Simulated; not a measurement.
Ionisation ladder of gallium, from Ga to Ga8+. Each ion is in the ground configuration listed by NIST, and IE = E(next ion) - E(this ion). All-electron calculation, scalar-relativistic Kohn-Sham, PBE, spin-polarised, spherical densities, finite nucleus; open shells are filled with parallel spins first; Fermi nuclear charge, rms radius 3.9973 fm. Program: a radial shooting solver on a logarithmic mesh with Libxc functionals.

species      configuration  E (hartree)  IE, Delta-SCF (eV)  <r> HOMO (bohr)  IE, NIST (eV)       kind  error (eV)
Ga       [Ar] 3d10 4s2 4p1  -1943.93399               5.873             3.38          5.999       exp.      -0.127
Ga+          [Ar] 3d10 4s2  -1943.71818              20.790             2.22         20.515       exp.      +0.275
Ga2+         [Ar] 3d10 4s1  -1942.95414              31.609             2.07         30.726       exp.      +0.883
Ga3+             [Ar] 3d10  -1941.79252              63.554            0.787          63.24       exp.      +0.313
Ga4+              [Ar] 3d9  -1939.45697              87.270            0.746           86.0  semi-emp.      +1.260
Ga5+              [Ar] 3d8  -1936.24985              113.12            0.712            113     theory        +0.4
Ga6+              [Ar] 3d7  -1932.09265              140.88            0.683            141     theory        +0.1
Ga7+              [Ar] 3d6  -1926.91530              170.36            0.657            170     theory        +0.5
Ga8+              [Ar] 3d5  -1920.65479              211.25            0.624            211     theory        +0.3

Reference values: NIST Atomic Spectra Database (exp. = measured, semi-emp. = semi-empirical, theory = theoretical value adopted there). Errors are taken from the NIST values before rounding. The ionisation energy per charge of the ion left behind rises most, in proportion, at Ga+ ([Ar] 3d10 4s2), from 5.873 to 10.395 eV. Against the entries that are not theoretical the mean signed error is +0.8 % and the largest +2.9 %. Open shells are spherical and high-spin; term and fine-structure splittings are not resolved.

Timing: 10 timed runs behind this took 0.13 to 3.3 s of wall time each (median 0.15 s), on one thread (processor not recorded).
